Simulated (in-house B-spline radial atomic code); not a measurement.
# Ionising the astatine ion At⁺ with different functionals

Computed with a radial B-spline atomic code at the basis-set limit: scalar-relativistic (spin-free X2C) Hamiltonian, Fermi nucleus of rms radius 5.53912 fm, spin-polarised at highest spin, spherical fractional occupations for the functionals, the average over the highest-spin determinants for Hartree-Fock. The ionisation energy is the difference of two self-consistent energies, [Xe] 4f14 5d10 6s2 6p4 → [Xe] 4f14 5d10 6s2 6p3, without Breit or QED terms; ε is the level of the shell that loses the electron (its least bound occupied spin orbital). There is no spin-orbit coupling in this Hamiltonian.

Hybrids are left out here: with spherical fractional occupations of an open shell their exact exchange keeps a self-interaction that integer-occupation calculations don't have.

| method | rung | ΔSCF (eV) | -ε(6p) (eV) |
| --- | --- | --- | --- |
| Hartree-Fock | Hartree-Fock | 16.49 | 16.98 |
| LDA VWN5 | LDA | ? | ? |
| LDA PW92 | LDA | 18.13 | 14.11 |
| LDA exchange-only | LDA | 16.44 | 12.60 |
| PBE | GGA | 17.67 | 13.72 |
| PBEsol | GGA | 17.69 | 13.77 |
| BLYP | GGA | 17.77 | 13.72 |
| RPBE | GGA | 17.52 | 13.60 |
| PW91 | GGA | 17.75 | 13.80 |
| BP86 | GGA | 17.87 | 13.91 |
| AM05 | GGA | ? | ? |
| OLYP | GGA | 17.32 | 13.39 |
| TPSS | meta-GGA | 17.58 | 13.69 |
| SCAN | meta-GGA | 17.64 | 13.79 |
| r2SCAN | meta-GGA | 17.32 | 13.64 |
| revTPSS | meta-GGA | 17.54 | 13.67 |

(1) What does LDA VWN5 give?

(2) What does AM05 give?

(3) How do they compare with the NIST value?

Answers

(1) ΔSCF 18.12 eV, and -ε(6p) = 14.10 eV.

(2) ΔSCF 17.64 eV, and -ε(6p) = 13.72 eV.

(3) NIST lists 17.88 eV ± 0.02 (semi-empirical, ground level to ground level). Errors run from -1.44 to +0.25 eV; BP86 is closest (-0.01 eV), but part of that can be cancellation, since the calculations leave out spin-orbit coupling, Breit-QED terms, multiplet and fine-structure energies. Hartree-Fock also lacks correlation.

Timing: 16 timed runs behind this took 0.48 to 0.86 s of wall time each (median 0.55 s), on one thread (processor not recorded).
